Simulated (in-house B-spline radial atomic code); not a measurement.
## Pa4+: [Ne] 3s1 3p6 3d10 4s2 4p6 4d10 4f14 5s2 5p6 5d10 5f2 6s2 (6p1/2)2 (6p3/2)3 6d1 (with a hole in an inner shell)

Method: Dirac-Kohn-Sham B3LYP, spherical fractional occupations, Fermi nucleus of rms radius 5.69952 fm. Calculated with a B-spline radial code for spherical atoms.

Z_r = [3n² - l(l+1)]/(2<r>); Z_e = n√(-2ε); the last column is Slater's effective charge. Values are occupation-weighted means over j. An effective charge above Z reflects the relativistic contraction of the inner shells.

```csv
shell,electrons,ε (eV),<r> (bohr),Z_r,Z_e,Slater
1s,2,-112970,0.01388,108.07,91.12,90.70
2s,2,-21164,0.05748,104.39,78.88,86.85
2p,6,-18003,0.0533,93.80,72.75,86.85
3s,1,-5401.1,0.1493,90.44,59.77,80.10
3p,6,-4513.6,0.1522,82.13,54.64,80.10
3d,10,-3588.3,0.1396,75.21,48.72,70.85
4s,2,-1423.1,0.3236,74.16,40.91,64.10
4p,6,-1121.7,0.3453,66.60,36.32,64.10
4d,10,-774.69,0.3597,58.37,30.18,52.85
4f,14,-425.38,0.3544,50.80,22.37,41.45
5s,2,-351.34,0.6747,55.58,25.41,34.35
5p,6,-255.48,0.7517,48.56,21.67,34.35
5d,10,-142.31,0.8826,39.09,16.17,20.85
6s,2,-86.949,1.455,37.11,15.17,12.90
6p,5,-61.867,1.708,31.03,12.79,12.90
5f,2,-40.954,1.313,24.00,8.67,13.65
6d,1,-33.002,2.355,21.66,9.34,5.00
```

The least bound orbital is 6d5/2 at -32.58 eV, and it is also the most diffuse (<r> = 2.383 bohr). The part-filled 3s shell lies below the filled 6s shell in orbital energy.

For the 1s electron the small component carries 12.4 % of the norm, the zero-frequency Breit interaction raises the level by 489.2 eV, self-energy by 335.1 eV, and vacuum polarisation lowers it by 82.28 eV.

Caution: exact exchange at fractional occupations of open shells leaves self-interaction of up to several eV.

The run behind this took 1.8 s of wall time on one thread (processor not recorded).
